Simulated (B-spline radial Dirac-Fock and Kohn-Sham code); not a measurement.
## How core holes in Cm⁶⁺ decay

System: the Cm⁶⁺ ion in the configuration [Rn] 5f4, inside a Watson sphere of charge -6 and radius 3 Å (a model of the Madelung potential; inside it an electron's potential energy is raised by 28.8 eV).

Level of theory: one-electron (LDA, Dirac) transition rates at Dirac-Fock energies; a radial finite-basis atomic code.

Partial widths are in eV. Coster-Kronig decay leaves a hole in the same principal shell; its rates are the weakest part of the model, often 1.5 to 2.5 times too large and more for N holes. Holes without an open Auger channel, or with an unreliable SCF state, are not listed.

```tsv
hole	radiative	Auger	Coster-Kronig	total	fluorescence yield	lifetime (fs)
1s	108	2.22	0	110	0.980	0.00598
2s	3.07	2.31	11.5	16.9	0.182	0.0390
2p1/2	5.25	3.15	2.53	10.9	0.480	0.0602
2p3/2	4.37	4.82	0	9.19	0.475	0.0716
3s	0.152	1.75	17.8	19.7	0.00773	0.0334
3p1/2	0.162	1.86	13.4	15.4	0.0105	0.0427
3p3/2	0.182	2.68	8.57	11.4	0.0160	0.0576
3d3/2	0.238	3.65	0.121	4.01	0.0594	0.164
3d5/2	0.219	3.92	0	4.14	0.0529	0.159
4s	0.00971	0.510	10.3	10.8	0.000898	0.0609
4p1/2	0.0116	0.555	8.76	9.33	0.00125	0.0706
4p3/2	0.00821	0.637	8.26	8.91	0.000922	0.0739
4d3/2	0.00532	0.748	5.16	5.91	0.000901	0.111
4d5/2	0.00405	0.846	4.72	5.57	0.000728	0.118
4f5/2	0.000190	0.354	0	0.354	0.000537	1.86
4f7/2	0.000171	0.454	0	0.454	0.000377	1.45
```

Values without a named source are computed, but for edge energies of neutral atoms, which are taken from tables.
